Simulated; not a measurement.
Reactions of `CO[SiH](F)C#N`.

Gas-phase electronic energies from the program, PBE0-D4/def2-TZVP geometries. CCSD(T)/CBS is the MP2 limit (def2-TZVPP, def2-QZVPP) plus CCSD(T) − MP2 in def2-TZVPP, frozen cores. This one scheme is used for every species, atoms too. For atomizations the MP2-based limit and the directly extrapolated one differ by several kJ/mol either way, and by 10 to 25 for some Ge, Se and Sn compounds, so smaller differences from it don't rank the levels. Functionals use def2-TZVPP. B3LYP here is the variant with VWN-RPA as its local correlation; programs differ in this. Open shells (•) are unrestricted, without spin–orbit coupling. Spin–orbit coupling would lower the free atoms: a little for C, F, O, Si. For Ge outer-core shells are correlated without core-valence functions, so the limit isn't a true one: a few kJ/mol of doubt a bond, and 10 to 20 or more in all where bonds break to atoms. Scalar relativity is left out up to krypton. One conformer a species, not always the lowest.

| reaction | CCSD(T)/CBS(def2) (kcal/mol) |
| --- | --- |
| `CO[SiH](F)C#N` + CH₃SH → `CO[SiH](F)SC` + `C#N` | ? |
| `CO[SiH](F)C#N` + silanol → `CO[SiH](F)O[SiH3]` + `C#N` | -23.4 |
| `CO[SiH](F)C#N` + CH₃OH → `CO[SiH](F)OC` + `C#N` | -18.8 |
| `CO[SiH](F)C#N` + H₂ → `CO[SiH2]C#N` + H–F | 31.3 |
| `CO[SiH](F)C#N` → `C[O]`• + `N#C[SiH]F`• | 129.5 |
| `CO[SiH](F)C#N` → F• + `CO[SiH]C#N`• | ? |
| `CO[SiH](F)C#N` → 2 C• + F• + 4 H• + N• + O• + Si• | 1017.3 |
| `CO[SiH](F)C#N` + `[OH][GeH3]` → `CO[SiH](F)[O][GeH3]` + `C#N` | -23.8 |
| `CO[SiH](F)C#N` + `N#[C][GeH]([C]#N)[C]#N` → `N#[C][Ge]([C]#N)([C]#N)[C]#N` + `CO[SiH2]F` | 14.9 |
| `CO[SiH](F)C#N` → `OC(F)=C=N[SiH3]` | ? |

Question: Fill in the missing values. (An estimate is asked.)

Answer: the program gave: `CO[SiH](F)C#N` + CH₃SH → `CO[SiH](F)SC` + `C#N`: -5.9 kcal/mol; `CO[SiH](F)C#N` → F• + `CO[SiH]C#N`•: +162.4 kcal/mol; `CO[SiH](F)C#N` → `OC(F)=C=N[SiH3]`: +111.8 kcal/mol.

Largest T1 diagnostic: 0.022, for `N#C[SiH]F`•.

Wall-clock times of runs on species here (2 to 13 atoms): PBE0-D4/def2-TZVPP single point (20 runs), 0.05 to 8 s each on 2 to 4 threads, plus one NVIDIA H100 GPU for 5 of the runs; PBE0-D4/def2-TZVP vibrational analysis (16 runs), 0.15 s to 3.2 min each on 2 to 4 threads, plus one NVIDIA H100 GPU for 3 of the runs. They ran on various AMD EPYC, Arm Neoverse and Intel Xeon processors (where recorded). Some hosts and some GPUs were shared, and the program was a development build.
